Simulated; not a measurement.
`NC[CH2][ZnH]` + `O[SiH3]` → `[SiH3][O][ZnH]` + `CCN` at 700 K and 1 bar (ligand exchange at a Zn–C bond).

Calculated with an electronic-structure code (gas phase, PBE0-D4/def2-TZVP geometries, no zero-point term in ΔE). CBS: MP2 limit from def2 TZ/QZ plus the TZ coupled-cluster correction, frozen cores. Scalar relativity is left out up to krypton. One conformer a species, not always the lowest. Close contacts that the SMILES don't draw, and that count in the energies: Zn···N 2.48 Å in `NC[CH2][ZnH]`.

| species | CCSD(T)/CBS energy (Eh) | H − E (kJ/mol) | S (J/(mol·K)) |
| --- | --- | --- | --- |
| `NC[CH2][ZnH]` | -1913.37699 | 304.0 | 429.8 |
| `O[SiH3]` | -366.69042 | 144.6 | 321.7 |
| `[SiH3][O][ZnH]` | -2145.08513 | 151.0 | 416.1 |
| `CCN` | -135.01652 | 298.7 | 354.6 |

H − E and S are ideal-gas, rigid-rotor, harmonic terms from PBE0-D4/def2-TZVP, for one conformer and one mirror image of each species. 1 Eh = 2625.50 kJ/mol, R = 8.31446 J/(mol·K).

**Question.** By hand: ΔE, ΔH, ΔS and ΔG.

**Answer.** ΔE = (-2145.08513) + (-135.01652) − (-1913.37699) − (-366.69042) = -0.03424 Eh = -89.9 kJ/mol. Δ(H − E) = 151.0 + 298.7 − 304.0 − 144.6 = 1.1, so ΔH = -88.8 kJ/mol. ΔS = 416.1 + 354.6 − 429.8 − 321.7 = 19.2 J/(mol·K). ΔG = -88.8 − 700 × (19.2)/1000 = -102.2 kJ/mol.

**Question.** By hand: the equilibrium constant, and the temperature at which ΔG would vanish if ΔH and ΔS stayed fixed.

**Answer.** log₁₀ K = −ΔG/(RT ln 10) = 7.6. ΔH and −TΔS have one sign here, so there is no such temperature.

ΔH outweighs TΔS. A doubt of 5 kJ/mol in ΔE shifts log₁₀ K by 0.4 here. Other conformers and mirror images would add mixing entropy, several J/(mol·K) or more a flexible species. Modes under 60 cm⁻¹, often nearly free rotors, make the harmonic entropy too high. These are equilibria of isolated gas molecules and say nothing of rates. Largest T1 diagnostic: 0.016 (customary marks: 0.02 for closed shells, 0.045 for open ones).

Wall times of runs on species here (6 to 11 atoms): PBE0-D4/def2-TZVP relaxation (4 runs), 6 to 35 s each; PBE0-D4/def2-TZVP vibrational analysis (4 runs), 22 s to 2.6 min each. They ran on 2 to 4 threads of virtual AMD Turin (where recorded). Some hosts were shared with other jobs. The program was a development build.
